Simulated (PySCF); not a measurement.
Species: C4H5F3.
Atom-mapped SMILES: `[F:1]/[CH:2]=[CH:3]/[CH2:4][CH:5]([F:6])[F:7]` (hydrogens: H8 on C2; H9 on C3; H10, H11 on C4; H12 on C5)

Level of theory: PBE0-D3(BJ)/def2-SVP geometry optimisation, gas phase in PySCF.

Task: Give the optimised bond lengths and angles.

Result: 
```tsv
bond	length (bohr)	order
F1–C2	2.509	single
C2=C3	2.510	double
C3–C4	2.822	single
C4–C5	2.859	single
C5–F6, C5–F7	2.555	single
C2–H8	2.070	single
C3–H9	2.067	single
C4–H10, C4–H11	2.083	single
C5–H12	2.088	single
```

Bonds in one row agree within 0.02 bohr and their mean is given. Orders are formal, as drawn. A selection of angles:
```tsv
angle	degrees
F1–C2–C3	122.7
F1–C2–H8	112.6
C3–C2–H8	124.7
C2–C3–C4	122.7
C2–C3–H9	118.8
C4–C3–H9	118.5
C3–C4–C5	112.9
C3–C4–H10	110.6
C5–C4–H10	106.9
H10–C4–H11	107.0
C4–C5–F6	110.1
C4–C5–F7	110.5
C4–C5–H12	112.4
F6–C5–F7	107.7
F6–C5–H12	107.9
```

Dihedral angles: F1–C2–C3–C4 180° (antiperiplanar); C2–C3–C4–C5 -120° (anticlinal); C3–C4–C5–F6 -60° (synclinal). The mirror-image conformer, all signs reversed, is as good.

The 3 C–C bonds span 1.328 Å (C2=C3, drawn double) to 1.513 Å (C4–C5, drawn single), a spread of 0.185 Å. The 3 C–F bonds span 1.328 Å (F1–C2, drawn single) to 1.354 Å (C5–F6, drawn single), a spread of 0.026 Å. Of the pairs four or more bonds apart, F6···H9 is among the closest relative to their van der Waals radii: 2.72 Å, 102 % of the sum of Bondi's values.

Point group: C1 (no symmetry element, even within 0.4 Å). No PBE0-D3(BJ)/def2-SVP frequencies stand behind this structure, so it isn't proved a minimum. One conformer, not necessarily the lowest.

On an Arm Neoverse V2 with one thread, no GPU, on a shared host, this took 35 s of wall time and 0.51 GiB of memory at its peak. This is the geometry optimisation.
